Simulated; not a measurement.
Task: Valence configurations of the mendelevium ion Md2+ (all share [Rn]). Calculated with a radial shooting solver on a logarithmic mesh with Libxc functionals: Dirac Kohn-Sham, PBE, spin-unpolarised, spherical densities, finite nucleus; open shells fill j = l - 1/2 first; Fermi nuclear charge, rms radius 5.89 fm (estimated from 0.836 A^(1/3) + 0.57 fm). Order these by energy: 5f12.5 7p0.5; 5f11 7p2; 5f12 7s1; 5f12 7p1; 5f13; 5f11 7s2; 5f12.5 6d0.5; 5f12 6d1; 5f11.5 6d1.5; 5f11 6d1 7p1.

Result: From the lowest, in eV above it: 5f13 0.000; 5f12.5 6d0.5 3.167; 5f12.5 7p0.5 4.382; 5f12 7s1 5.312; 5f12 6d1 7.054; 5f12 7p1 10.104; 5f11.5 6d1.5 11.693; 5f11 7s2 15.307; 5f11 6d1 7p1 21.055; 5f11 7p2 25.837. NIST lists [Rn] 5f13 as the ground configuration; this level of theory agrees among the configurations tried. The energies are those of spherical spin-averaged densities, not of single terms.

Timing: 10 timed runs behind this took 0.18 to 0.21 s of wall time each (median 0.19 s), on one thread (processor not recorded).
